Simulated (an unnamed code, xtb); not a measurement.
One start, two levels: H6O2Si3, drawn as O[Si@H]1O[Si@@H]1[SiH3].

```xyz
11

Si    -0.0780    -1.0051     1.2850
O      0.9068     0.4023     1.1848
Si     0.7429     0.0428    -0.4889
Si    -0.6490     1.5064    -1.4402
O      0.8692    -2.3249     1.8361
H     -1.3158    -0.6781     2.0081
H      2.0551    -0.2964    -1.0590
H     -1.9229     1.5116    -0.7060
H     -0.8876     1.1180    -2.8381
H     -0.0508     2.8488    -1.3962
H      0.3303    -3.1255     1.6143
```
Charge 0, spin multiplicity 1.

With GFN2-xTB (xtb 6.7.1) the first stationary point (minimum) lies 8.99 kcal/mol below the start; the intended bonds are there; point group C1.

What does PBE0-D3(BJ)/def2-TZVP, restricted as run in the unnamed code give from the same start?

The same connectivity: the first stationary point (minimum) lies 10.4 kcal/mol below the start; the intended bonds are there; point group C1.
Bond lengths (Å): Si1–O2 1.671, Si1–Si3 2.192, Si1–O5 1.634, Si1–H6 1.484, O2–Si3 1.720, Si3–Si4 2.336, Si3–H7 1.489, Si4–H8 1.486, Si4–H9 1.488, Si4–H10 1.488, O5–H11 0.959; angles (°): O2–Si1–Si3 50.7, O2–Si1–O5 116.2, O2–Si1–H6 113.2, Si3–Si1–O5 123.6, Si3–Si1–H6 126.8, O5–Si1–H6 109.1, Si1–O2–Si3 80.5, Si1–Si3–O2 48.8, Si1–Si3–Si4 126.5, Si1–Si3–H7 121.2, O2–Si3–Si4 114.8, O2–Si3–H7 112.6, Si4–Si3–H7 112.0, Si3–Si4–H8 109.6 (the first ones only). PBE0-D3(BJ): Another start of this set ends 58.9 kcal/mol lower at this level (O1[SiH2]O[SiH2][SiH2]1; C2v). Bonds are judged by distance (1.2 times the sum of covalent radii, 1.32 for bridging hydrogen, 1.5 where pieces are held stiffly; atoms across a flat four-ring of two O, N, S or halogen bridges, and doubly bridged s-block atoms, are not joined).
